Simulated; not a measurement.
Reactions of C4H6O3 (`CC(=O)OC(C)=O`).

Isolated molecules relaxed with PBE0-D4/def2-TZVP; ΔE leaves out vibrations. CCSD(T)/CBS adds triple-zeta CCSD(T) − MP2 to the extrapolated MP2 energy (def2 sets, frozen cores). This one scheme is used for every species, atoms too. DFT in def2-TZVPP. No spin–orbit coupling; open shells (•) take unrestricted orbitals. Spin–orbit coupling would lower the free atoms: a little for C, O. Elements past krypton have def2 core potentials. For Te outer-core shells are correlated without core-valence functions, so the limit isn't a true one: a few kJ/mol of doubt a bond, and 10 to 20 or more in all where bonds break to atoms. One conformer a species, not always the lowest.

```
                                                          reaction  B2PLYP (kJ/mol)  PBE-D4 (kJ/mol)
         `CC(=O)OC(C)=O` + acetone → `CC(=O)CC(C)=O` + acetic acid               -2               -8
               `CC(=O)OC(C)=O` + `OBF` → `CC(=O)OBF` + acetic acid              -17              -15
                        `CC(=O)OC(C)=O` → acetone + carbon dioxide              -43              -28
`CC(=O)OC(C)=O` + `[SiH3][TeH]` → `CC(=O)[Te][SiH3]` + acetic acid              -16              -31
                   `CC(=O)OC(C)=O` + NH₃ → `CC(N)=O` + acetic acid              -54              -58
                                    `CC(=O)OC(C)=O` → `O=COCC1CO1`              187              177
                              `CC(=O)OC(C)=O` → 4 C• + 6 H• + 3 O•             5648             5915
```

Give the CCSD(T)/CBS values in the same order. (An estimate is asked.)

The program gave: -9, -16, -28, -21, -49, 177, 5685 kJ/mol.

Largest T1 diagnostic: 0.018, for `O=C=O`.

Wall-clock times of runs on species here (3 to 15 atoms): PBE0-D4/def2-TZVPP single point (12 runs), 0.46 to 8 s each on 2 to 4 threads, plus one NVIDIA H100 GPU for 3 of the runs; PBE0-D4/def2-TZVP vibrational analysis (9 runs), 7.5 s to 2.4 min each on 2 to 4 threads, plus one NVIDIA H100 GPU for one of the runs. They ran on various AMD EPYC and Arm Neoverse processors (where recorded). Some hosts and some GPUs were shared, and the program was a development build.
